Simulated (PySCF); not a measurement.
PySCF input for In(H)2(Me)(SH2) (CH₇InS), SMILES S.[CH3][InH2] (of its parts, which are bonded in the computed structure), neutral, multiplicity 1, TDA-ωB97X/def2-SVPD. Geometry: PBE-D3(BJ)/def2-SVP. The def2 effective core potentials stand for the cores of In; spin–orbit coupling is left out.

```python
import numpy as np
from pyscf import gto, scf, dft, tdscf

mol = gto.M(
    atom='''
    In   -0.37245062   -0.39688545   -0.44975754
    H     0.06242763   -2.04993940   -0.05504738
    H    -2.03052369    0.14315462   -0.25880528
    C     1.03486813    0.83916470   -1.59704012
    H     0.83799299    1.91879365   -1.44228865
    H     0.92001533    0.62570783   -2.67935234
    H     2.08384621    0.61580059   -1.31762981
    S     0.49202776    0.66598780    2.11580997
    H     1.81843647    0.54190982    1.82849881
    H     0.47623249    1.96116680    1.69202520
    ''',
    basis='def2-SVPD',
    ecp={'In': 'def2-svp'},
    charge=0,
    spin=0,
    max_memory=1600,
    verbose=4,
)
mf = dft.RKS(mol, xc='wb97x').density_fit(auxbasis='def2-universal-jkfit')
mf.grids.level = 3
mf.conv_tol = 1e-9
mf.max_cycle = 100
mf.kernel()
mf.grids = dft.Grids(mol).set(level=1).build(with_non0tab=True)  # coarser grid for the response kernel
td = tdscf.TDA(mf)
td.singlet = True
td.nstates = 10
td.conv_tol = 1e-4
td.positive_eig_threshold = 1e-6
td.kernel(x0=td.get_init_guess(mf, 15))
td.analyze()
tt = tdscf.TDA(mf)
tt.singlet = False
tt.nstates = 4
tt.conv_tol = 1e-4
tt.positive_eig_threshold = 1e-6
tt.kernel(x0=tt.get_init_guess(mf, 9))
tt.analyze(verbose=3)
```

It prints:

```
PySCF version 2.14.0

[INPUT] verbose = 4
[INPUT] num. atoms = 10
[INPUT] num. electrons = 50
[INPUT] charge = 0
[INPUT] spin (= nelec alpha-beta = 2S) = 0
[INPUT] symmetry False subgroup None
[INPUT] Mole.unit = angstrom
[INPUT] Symbol           X                Y                Z      unit          X                Y                Z       unit  Magmom
[INPUT]  1 In    -0.372450620000  -0.396885450000  -0.449757540000 AA   -0.703829666724  -0.750004803325  -0.849918573058 Bohr   0.0
[INPUT]  2 H      0.062427630000  -2.049939400000  -0.055047380000 AA    0.117971123306  -3.873824037955  -0.104024472075 Bohr   0.0
[INPUT]  3 H     -2.030523690000   0.143154620000  -0.258805280000 AA   -3.837133663541   0.270523025266  -0.489071098791 Bohr   0.0
[INPUT]  4 C      1.034868130000   0.839164700000  -1.597040120000 AA    1.955617340741   1.585791456403  -3.017968436743 Bohr   0.0
[INPUT]  5 H      0.837992990000   1.918793650000  -1.442288650000 AA    1.583577245405   3.625994488055  -2.725530541069 Bohr   0.0
[INPUT]  6 H      0.920015330000   0.625707830000  -2.679352340000 AA    1.738577004101   1.182416432696  -5.063242113813 Bohr   0.0
[INPUT]  7 H      2.083846210000   0.615800590000  -1.317629810000 AA    3.937898622613   1.163694462446  -2.489959474463 Bohr   0.0
[INPUT]  8 S      0.492027760000   0.665987800000   2.115809970000 AA    0.929797712083   1.258534544302   3.998301374924 Bohr   0.0
[INPUT]  9 H      1.818436470000   0.541909820000   1.828498810000 AA    3.436346903221   1.024061144012   3.455361969993 Bohr   0.0
[INPUT] 10 H      0.476232490000   1.961166800000   1.692025200000 AA    0.899948977720   3.706068136590   3.197464223862 Bohr   0.0

nuclear repulsion = 175.657085558883
number of shells = 59
number of NR pGTOs = 212
number of NR cGTOs = 135
basis = def2-SVPD
ecp = {'In': 'def2-svp'}


[settings echo left out]
init E= -608.512573690425
  HOMO = -0.621333844718741  LUMO = -0.434814590322599  gap/eV = 5.07545
cycle= 1 E= -629.579974202983  delta_E= -21.1  |g|= 1.87  |ddm|= 13.3
  HOMO = -0.101156083861725  LUMO = 0.00147039843570409  gap/eV = 2.79261
cycle= 2 E= -630.026038155021  delta_E= -0.446  |g|= 1.62  |ddm|= 6.76
  HOMO = -0.313082421276694  LUMO = 0.0331093613513935  gap/eV = 9.42036
cycle= 3 E= -630.483015072182  delta_E= -0.457  |g|= 0.0788  |ddm|= 2.03
  HOMO = -0.351315110808422  LUMO = 0.041066547327904  gap/eV = 10.67725
cycle= 4 E= -630.485660334242  delta_E= -0.00265  |g|= 0.0254  |ddm|= 0.275
  HOMO = -0.348296164848791  LUMO = 0.0414307547258859  gap/eV = 10.60501
cycle= 5 E= -630.485944888968  delta_E= -0.000285  |g|= 0.00577  |ddm|= 0.0464
  HOMO = -0.34908240854505  LUMO = 0.0416581583577263  gap/eV = 10.63259
cycle= 6 E= -630.485970442073  delta_E= -2.56e-05  |g|= 0.00218  |ddm|= 0.0243
  HOMO = -0.348701035161938  LUMO = 0.041689708723758  gap/eV = 10.62307
cycle= 7 E= -630.485972615532  delta_E= -2.17e-06  |g|= 0.000751  |ddm|= 0.00475
  HOMO = -0.348837412761582  LUMO = 0.0416985890629686  gap/eV = 10.62703
cycle= 8 E= -630.485972973859  delta_E= -3.58e-07  |g|= 0.000153  |ddm|= 0.00247
  HOMO = -0.348821580079041  LUMO = 0.0417076972824025  gap/eV = 10.62684
cycle= 9 E= -630.485972992775  delta_E= -1.89e-08  |g|= 4.11e-05  |ddm|= 0.000571
  HOMO = -0.348822192645922  LUMO = 0.0417078406346957  gap/eV = 10.62686
cycle= 10 E= -630.485972994151  delta_E= -1.38e-09  |g|= 1.25e-05  |ddm|= 0.000158
  HOMO = -0.348822350943337  LUMO = 0.0417076685123879  gap/eV = 10.62686
cycle= 11 E= -630.485972994295  delta_E= -1.45e-10  |g|= 3.66e-06  |ddm|= 4.88e-05
  HOMO = -0.348822479112702  LUMO = 0.0417074695361486  gap/eV = 10.62686
Extra cycle  E= -630.485972994306  delta_E= -1.05e-11  |g|= 1.74e-06  |ddm|= 1.25e-05
converged SCF energy = -630.485972994306
tot grids = 36888
Overwritten attributes  positive_eig_threshold  of <class 'pyscf.tdscf.rks.TDA'>


******** <class 'pyscf.tdscf.rks.TDA'> for <class 'pyscf.df.df_jk.DFRKS'> ********
nstates = 10 singlet
deg_eia_thresh = 1.000e-03
wfnsym = None
conv_tol = 0.0001
eigh lindep = 1e-12
eigh level_shift = 0
eigh max_cycle = 100


Excitation energies (eV)
[5.89102774 6.12199386 6.54337459 6.80765612 7.22843698 7.25934555
 7.35267228 7.55922334 7.70401558 7.73389549]

** Singlet excitation energies and oscillator strengths **
Excited State   1:      5.89103 eV    210.46 nm  f=0.0046
      25 -> 26        0.52681
      25 -> 27        0.40958
      25 -> 31        0.13180
Excited State   2:      6.12199 eV    202.52 nm  f=0.0006
      24 -> 26        0.51677
      24 -> 27        0.41419
      24 -> 31        0.13714
      24 -> 33        0.10882
Excited State   3:      6.54337 eV    189.48 nm  f=0.0003
      20 -> 28        0.10893
      23 -> 28       -0.65821
      25 -> 28        0.15261
Excited State   4:      6.80766 eV    182.12 nm  f=0.0468
      23 -> 26        0.20343
      25 -> 26       -0.37908
      25 -> 27        0.48366
      25 -> 30        0.18801
Excited State   5:      7.22844 eV    171.52 nm  f=0.1297
      23 -> 26       -0.60007
      23 -> 27        0.14575
      23 -> 31        0.16029
      25 -> 27        0.15822
      25 -> 30        0.10328
Excited State   6:      7.25935 eV    170.79 nm  f=0.2278
      24 -> 26       -0.34592
      24 -> 27        0.47584
      24 -> 29       -0.28150
      24 -> 30        0.18331
Excited State   7:      7.35267 eV    168.62 nm  f=0.0011
      23 -> 28        0.14542
      25 -> 28        0.66201
Excited State   8:      7.55922 eV    164.02 nm  f=0.4808
      24 -> 28       -0.16195
      25 -> 29       -0.55408
      25 -> 31        0.20561
      25 -> 33        0.20821
      25 -> 34        0.12463
Excited State   9:      7.70402 eV    160.93 nm  f=0.0171
      24 -> 29        0.42446
      24 -> 30        0.38437
      24 -> 31       -0.22517
      24 -> 34       -0.13056
      25 -> 28       -0.15033
      25 -> 35        0.17668
Excited State  10:      7.73390 eV    160.31 nm  f=0.0315
      24 -> 28       -0.67123
      25 -> 29        0.13639

** Transition electric dipole moments (AU) **
state          X           Y           Z        Dip. S.      Osc.
  1         0.0365      0.0184     -0.1740      0.0320      0.0046
  2        -0.0424      0.0448     -0.0044      0.0038      0.0006
  3         0.0290     -0.0310      0.0022      0.0018      0.0003
  4         0.1998      0.1471     -0.4677      0.2803      0.0468
  5         0.3908      0.4025      0.6461      0.7321      0.1297
  6         0.7716     -0.8258      0.0617      1.2811      0.2278
  7         0.0509     -0.0583     -0.0003      0.0060      0.0011
  8        -0.9998     -0.8727      0.9138      2.5961      0.4808
  9        -0.2411      0.1779     -0.0272      0.0905      0.0171
 10         0.2422      0.2885      0.1567      0.1664      0.0315

WARN: ECP detected. Skipping calculation of transition velocity and magnetic dipole moments, which have not yet been implemented.



******** <class 'pyscf.tdscf.rks.TDA'> for <class 'pyscf.df.df_jk.DFRKS'> ********
nstates = 4 triplet
deg_eia_thresh = 1.000e-03
wfnsym = None
conv_tol = 0.0001
eigh lindep = 1e-12
eigh level_shift = 0
eigh max_cycle = 100


Excitation energies (eV)
[5.61729922 5.78437917 6.09049848 6.31773983]

** Triplet excitation energies and oscillator strengths **
Excited State   1:      5.61730 eV    220.72 nm  f=0.0000
Excited State   2:      5.78438 eV    214.34 nm  f=0.0000
Excited State   3:      6.09050 eV    203.57 nm  f=0.0000
Excited State   4:      6.31774 eV    196.25 nm  f=0.0000
```

Self-consistency was reached.

Cost: roughly 2.5 core-minutes.
